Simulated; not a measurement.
`[BH2][GaH2]` + `B1CN1` → `[GaH2][N]1BC1` + BH₃ at 600 K and 1 bar (cleavage of the Ga–B bond).

Gas-phase electronic energies from the program, PBE0-D4/def2-TZVP geometries. CCSD(T)/CBS is the MP2 limit (def2-TZVPP, def2-QZVPP) plus CCSD(T) − MP2 in def2-TZVPP, frozen cores. This one scheme is used for every species. For Ga outer-core shells are correlated without core-valence functions, which leaves a few kJ/mol of doubt a bond. Scalar relativity is left out up to krypton.

| species | CCSD(T)/CBS energy (Eh) | H − E (kJ/mol) | S (J/(mol·K)) |
| --- | --- | --- | --- |
| `[BH2][GaH2]` | -1951.07352 | 123.1 | 325.5 |
| `B1CN1` | -119.91915 | 176.3 | 306.2 |
| `[GaH2][N]1BC1` | -2044.47092 | 204.0 | 399.2 |
| BH₃ | -26.55200 | 91.5 | 217.3 |

H − E and S are ideal-gas, rigid-rotor, harmonic terms from PBE0-D4/def2-TZVP. 1 Eh = 2625.50 kJ/mol, R = 8.31446 J/(mol·K).

Q: By hand: ΔE, ΔH, ΔS and ΔG.

A: ΔE = (-2044.47092) + (-26.55200) − (-1951.07352) − (-119.91915) = -0.03025 Eh = -79.4 kJ/mol. Δ(H − E) = 204.0 + 91.5 − 123.1 − 176.3 = -3.9, so ΔH = -83.3 kJ/mol. ΔS = 399.2 + 217.3 − 325.5 − 306.2 = -15.2 J/(mol·K). ΔG = -83.3 − 600 × (-15.2)/1000 = -74.2 kJ/mol.

Q: By hand: the equilibrium constant, and the temperature at which ΔG would vanish if ΔH and ΔS stayed fixed.

A: log₁₀ K = −ΔG/(RT ln 10) = 6.5. ΔG = 0 at ΔH/ΔS = 5480 K, far beyond where these terms or the molecules hold.

ΔH outweighs TΔS. A doubt of 5 kJ/mol in ΔE shifts log₁₀ K by 0.4 here. These are equilibria of isolated gas molecules and say nothing of rates. Largest T1 diagnostic: 0.014 (customary marks: 0.02 for closed shells, 0.045 for open ones).

Wall-clock times of runs on species here (4 to 9 atoms): PBE0-D4/def2-TZVPP single point (4 runs), 0.45 to 4.2 s each; CCSD(T)/def2-TZVPP single point (4 runs), 0.85 s to 2.3 min each; MP2/def2-QZVPP single point (2 runs), 7 to 29 s each; CCSD(T)/def2-QZVPP single point (2 runs), 4.6 s to 8.6 min each. They ran on 2 threads of Arm Neoverse V1 or Intel Xeon Platinum 8581C (where recorded). Some hosts were shared, and the program was a development build.
